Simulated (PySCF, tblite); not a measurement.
Isomers of C11H12. Calculated harmonic vibrations of the isolated species, GFN2-xTB (tblite), most abundant isotopes, no scaling. This tight-binding method is rough: wavenumbers can miss measured ones by several per cent, in bad cases by 10 to 20. One conformer each.

Electronic energies: PBE0/pcSseg-1 single points on the GFN2-xTB geometries (PySCF, gas phase).

| SMILES | electronic energy, lowest = 0 (kcal/mol) |
| --- | --- |
| C=CCc1ccccc1C=C | 0.0 |
| C=CC[C@H]1Cc2ccccc21 | 5.9 |
| C=CC1=CC=C(C)C(=C)C=C1 | 23.0 |
| C#CC#C[C@@H]1C[C@@H]2CC[C@H]1C2 | 50.7 |
| C=C(C)[C@@H]1Cc2ccccc21 | 3.5 |

**Question.** How do GFN2-xTB zero-point energies change the relative energies?

**Answer.** 
```tsv
SMILES	ZPE (kcal/mol)	of it from modes above 1550 cm⁻¹	electronic (kcal/mol)	with ZPE, lowest = 0 (kcal/mol)	lowest mode (cm⁻¹)	rings
C=CCc1ccccc1C=C	118.9	62.0	0.0	0.0	48	1
C=C(C)[C@@H]1Cc2ccccc21	120.0	59.4	3.5	4.6	45	2
C=CC[C@H]1Cc2ccccc21	120.2	59.2	5.9	7.1	49	2
C=CC1=CC=C(C)C(=C)C=C1	118.3	64.2	23.0	22.4	52	1
C#CC#C[C@@H]1C[C@@H]2CC[C@H]1C2	121.0	58.4	50.7	52.8	53	2
```

The zero-point energies span 2.7 kcal/mol, from `C=CC1=CC=C(C)C(=C)C=C1` to `C#CC#C[C@@H]1C[C@@H]2CC[C@H]1C2`. The order is unchanged.

**Question.** And how do the electronic energies of GFN2-xTB itself compare?

**Answer.** `C=CCc1ccccc1C=C` 7.7; `C=C(C)[C@@H]1Cc2ccccc21` 0.0; `C=CC[C@H]1Cc2ccccc21` 4.1; `C=CC1=CC=C(C)C(=C)C=C1` 28.6; `C#CC#C[C@@H]1C[C@@H]2CC[C@H]1C2` 27.5 kcal/mol, lowest = 0. Against the energies above, taken from the same isomer `C=CCc1ccccc1C=C`, the largest difference is 30.9 kcal/mol.

**Question.** What do entropy and thermal enthalpy add at 298.15 K and 1 bar (rigid rotor, harmonic oscillator, one conformer each)?

**Answer.** 
```csv
SMILES,point group,symmetry number,S (cal/(mol K)),H − H(0) (kcal/mol),ZPE + H − H(0) − TS (kcal/mol)
C=CCc1ccccc1C=C,C1,1,102.0,7.32,95.8
C=C(C)[C@@H]1Cc2ccccc21,C1,1,98.3,6.87,97.6
C=CC[C@H]1Cc2ccccc21,C1,1,98.6,6.80,97.6
C=CC1=CC=C(C)C(=C)C=C1,C1,1,102.0,7.47,95.3
C#CC#C[C@@H]1C[C@@H]2CC[C@H]1C2,C1,1,98.5,6.90,98.5
```

Wall time of the runs with 23 atoms in the input, where recorded: PBE0/pcSseg-1 NMR shielding in PySCF (5 runs), 35 s to 3 min each. They ran on one thread of various AMD EPYC, Arm Neoverse and Intel Xeon processors (where recorded). The times give a sense of scale. Some hosts were shared, so the times are rough.
